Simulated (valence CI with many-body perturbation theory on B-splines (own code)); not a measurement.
## No19+: electric-dipole lines

Calculated by relativistic CI+MBPT: five valence electrons over a frozen Dirac-Fock core [Xe] 4f14 5d10, radial functions for each j: 7 s, 7 p, 7 d, 7 f, 4 g, 2 h, with the one-electron correlation potential Σ1 (screened to all orders), the two-electron term Σ2, the three-electron term Σ3, Breit, model QED; selected single and double excitations, second order for the rest, scaled by the run's own slope (own B-spline code, finite nucleus).

No measured spectrum was set against this ion. As an estimate, terms of the open shell hold to a few per cent of their energy, and close levels can change places; configurations with another count of f electrons can be misplaced by thousands of cm⁻¹. Among the levels kept, up to 1200 cm⁻¹ of a level comes from second order outside the variational space, and about a tenth of that is noise between levels of different J, which matters for small intervals.

Lines 51 to 100 of 553 in falling wavelength, among levels below 36.724 eV, chosen from the strongest by gf and those to the six lowest levels. Wavelengths and rates use the calculated energies, so an error of 2000 cm⁻¹ moves a line at 56.44 nm by 1.1 % and its rate by three times that or more. Electric multipoles are in the length gauge, E1 and E2 with the static RPA response of the core. Weak lines are less certain than strong ones. Lines between different terms over intervals too small for the method are left out, as are lines whose strength nearly cancels. Where a level lies close to another of its J and parity, the split of strength between their lines is uncertain. The highest levels of a list are the least certain.

Levels are named by their leading jj configuration (3d3/2^4 stands for four electrons in 3d with j = 3/2), which in mixed levels can hold well under half, so a name can repeat and another be missing. Letters in brackets count levels of one name in rising energy.

```
λ vac (nm)                            Upper                            Lower   A (s⁻¹)  S (a.u.)
     56.44     (5f5/2^3 5f7/2 6s) J=9/2 [c]  (5f5/2^2 5f7/2 6s^2) J=11/2 [b]  8.85e+06  7.86e-03
     56.33  (5f5/2^2 5f7/2^2 6s) J=11/2 [a]   (5f5/2^2 5f7/2 6s^2) J=9/2 [b]  2.53e+06  2.68e-03
     56.27   (5f5/2^2 5f7/2^2 6s) J=7/2 [k]   (5f5/2^2 5f7/2 6s^2) J=7/2 [c]  4.54e+06  3.19e-03
     56.25   (5f5/2^2 5f7/2^2 6s) J=9/2 [a]   (5f5/2^2 5f7/2 6s^2) J=7/2 [b]  4.13e+06  3.63e-03
     56.00   (5f5/2^2 5f7/2^2 6s) J=9/2 [g]   (5f5/2 5f7/2^2 6s^2) J=7/2 [b]  3.31e+06  2.87e-03
     55.93  (5f5/2^2 5f7/2^2 6s) J=11/2 [j]             (5f7/2^3 6s^2) J=9/2  3.06e+06  3.17e-03
     55.80               (5f5/2^4 6s) J=5/2             (5f5/2^3 6s^2) J=3/2  1.74e+07  8.93e-03
     55.71     (5f5/2 5f7/2^3 6s) J=9/2 [b]   (5f5/2 5f7/2^2 6s^2) J=9/2 [c]  4.41e+06  3.76e-03
     55.51    (5f5/2^3 5f7/2 6s) J=11/2 [b]      (5f5/2^2 5f7/2 6s^2) J=13/2  4.08e+05  4.14e-04
     55.35   (5f5/2^2 5f7/2^2 6s) J=9/2 [b]   (5f5/2^2 5f7/2 6s^2) J=9/2 [b]  4.30e+06  3.60e-03
     55.10     (5f5/2 5f7/2^3 6s) J=5/2 [b]   (5f5/2 5f7/2^2 6s^2) J=7/2 [c]  6.55e+06  3.24e-03
     54.98     (5f5/2^3 5f7/2 6s) J=9/2 [b]   (5f5/2^2 5f7/2 6s^2) J=9/2 [a]  3.57e+05  2.93e-04
     54.78   (5f5/2^2 5f7/2^2 6s) J=9/2 [c]   (5f5/2^2 5f7/2 6s^2) J=9/2 [b]  9.04e+06  7.33e-03
     54.75  (5f5/2^2 5f7/2^2 6s) J=13/2 [c]  (5f5/2 5f7/2^2 6s^2) J=11/2 [a]  4.77e+06  5.41e-03
     54.66     (5f5/2^3 5f7/2 6s) J=7/2 [d]   (5f5/2^2 5f7/2 6s^2) J=9/2 [b]  1.46e+07  9.39e-03
     54.60  (5f5/2^2 5f7/2^2 6s) J=11/2 [h]  (5f5/2 5f7/2^2 6s^2) J=13/2 [b]  2.46e+06  2.37e-03
     54.59  (5f5/2^2 5f7/2^2 6s) J=13/2 [f]  (5f5/2 5f7/2^2 6s^2) J=13/2 [b]  2.24e+06  2.52e-03
     54.53     (5f5/2^3 5f7/2 6s) J=7/2 [c]   (5f5/2^2 5f7/2 6s^2) J=5/2 [a]  5.88e+06  3.76e-03
     54.53  (5f5/2^2 5f7/2^2 6s) J=17/2 [b]      (5f5/2 5f7/2^2 6s^2) J=15/2  1.84e+06  2.66e-03
     54.51    (5f5/2^3 5f7/2 6s) J=11/2 [b]   (5f5/2^2 5f7/2 6s^2) J=9/2 [a]  1.26e+06  1.21e-03
     54.46               (5f5/2^4 6s) J=9/2             (5f5/2^3 6s^2) J=9/2  2.57e+05  2.05e-04
     54.37     (5f5/2^3 5f7/2 6s) J=9/2 [c]   (5f5/2^2 5f7/2 6s^2) J=7/2 [b]  2.55e+06  2.02e-03
     54.25   (5f5/2^2 5f7/2^2 6s) J=5/2 [a]   (5f5/2^2 5f7/2 6s^2) J=5/2 [b]  5.21e+06  2.46e-03
     54.19  (5f5/2^2 5f7/2^2 6s) J=11/2 [k]             (5f7/2^3 6s^2) J=9/2  6.77e+06  6.38e-03
     54.18     (5f5/2^3 5f7/2 6s) J=7/2 [b]             (5f5/2^3 6s^2) J=5/2  4.65e+05  2.92e-04
     54.15   (5f5/2^2 5f7/2^2 6s) J=9/2 [i]       (5f5/2^2 6s^2 6p1/2) J=9/2  2.79e+06  2.19e-03
     54.13  (5f5/2^2 5f7/2^2 6s) J=11/2 [e]   (5f5/2 5f7/2^2 6s^2) J=9/2 [a]  3.44e+06  3.23e-03
     54.12   (5f5/2^2 5f7/2^2 6s) J=9/2 [a]   (5f5/2^2 5f7/2 6s^2) J=7/2 [a]  3.51e+06  2.75e-03
     53.81  (5f5/2^2 5f7/2^2 6s) J=15/2 [e]      (5f5/2 5f7/2^2 6s^2) J=17/2  3.86e+06  4.74e-03
     53.61  (5f5/2^2 5f7/2^2 6s) J=17/2 [e]      (5f5/2 5f7/2^2 6s^2) J=17/2  1.57e+07  2.14e-02
     53.48    (5f5/2^3 5f7/2 6s) J=15/2 [c]      (5f5/2^2 5f7/2 6s^2) J=15/2  2.04e+06  2.46e-03
     53.36   (5f5/2^2 5f7/2^2 6s) J=7/2 [b]   (5f5/2^2 5f7/2 6s^2) J=5/2 [b]  4.72e+06  2.83e-03
     53.28  (5f5/2^2 5f7/2^2 6s) J=13/2 [a]  (5f5/2^2 5f7/2 6s^2) J=11/2 [b]  3.64e+06  3.80e-03
     53.05  (5f5/2^2 5f7/2^2 6s) J=15/2 [f]            (5f7/2^3 6s^2) J=15/2  2.65e+06  3.12e-03
     53.05   (5f5/2^2 5f7/2^2 6s) J=5/2 [b]   (5f5/2^2 5f7/2 6s^2) J=5/2 [b]  6.93e+06  3.06e-03
     52.99  (5f5/2^2 5f7/2^2 6s) J=17/2 [a]      (5f5/2^2 5f7/2 6s^2) J=15/2  1.91e+06  2.52e-03
     52.92     (5f5/2^3 5f7/2 6s) J=7/2 [c]   (5f5/2^2 5f7/2 6s^2) J=9/2 [a]  1.02e+06  5.97e-04
     52.90   (5f5/2^2 5f7/2^2 6s) J=5/2 [b]   (5f5/2^2 5f7/2 6s^2) J=3/2 [b]  5.82e+06  2.55e-03
     52.89   (5f5/2^2 5f7/2^2 6s) J=5/2 [i]   (5f5/2 5f7/2^2 6s^2) J=3/2 [b]  4.57e+06  2.00e-03
     52.87   (5f5/2^2 5f7/2^2 6s) J=9/2 [j]   (5f5/2 5f7/2^2 6s^2) J=9/2 [b]  3.06e+06  2.23e-03
     52.72    (5f5/2^3 5f7/2 6s) J=11/2 [c]   (5f5/2^2 5f7/2 6s^2) J=9/2 [a]  3.73e+06  3.24e-03
     52.55   (5f5/2^2 5f7/2^2 6s) J=9/2 [f]   (5f5/2 5f7/2^2 6s^2) J=9/2 [a]  2.77e+06  1.98e-03
     52.45  (5f5/2^2 5f7/2^2 6s) J=11/2 [f]  (5f5/2 5f7/2^2 6s^2) J=11/2 [a]  6.81e+06  5.82e-03
     52.45  (5f5/2^2 5f7/2^2 6s) J=11/2 [c]  (5f5/2^2 5f7/2 6s^2) J=11/2 [b]  2.71e+06  2.32e-03
     52.41  (5f5/2^2 5f7/2^2 6s) J=13/2 [d]  (5f5/2 5f7/2^2 6s^2) J=11/2 [a]  7.66e+06  7.62e-03
     52.41  (5f5/2^2 5f7/2^2 6s) J=11/2 [i]       (5f5/2^2 6s^2 6p1/2) J=9/2  2.71e+06  2.31e-03
     52.25  (5f5/2^2 5f7/2^2 6s) J=13/2 [e]  (5f5/2 5f7/2^2 6s^2) J=11/2 [a]  2.81e+06  2.77e-03
     52.12     (5f5/2^3 5f7/2 6s) J=3/2 [a]             (5f5/2^3 6s^2) J=3/2  4.15e+06  1.16e-03
     52.06   (5f5/2^2 5f7/2^2 6s) J=5/2 [a]   (5f5/2^2 5f7/2 6s^2) J=7/2 [b]  4.87e+06  2.04e-03
     52.00   (5f5/2^2 5f7/2^2 6s) J=9/2 [a]   (5f5/2^2 5f7/2 6s^2) J=9/2 [a]  6.87e+05  4.77e-04
```

The calculation behind this took 29 min on one thread of Intel Xeon at 2.3 GHz. The host was shared, so the time is rough.
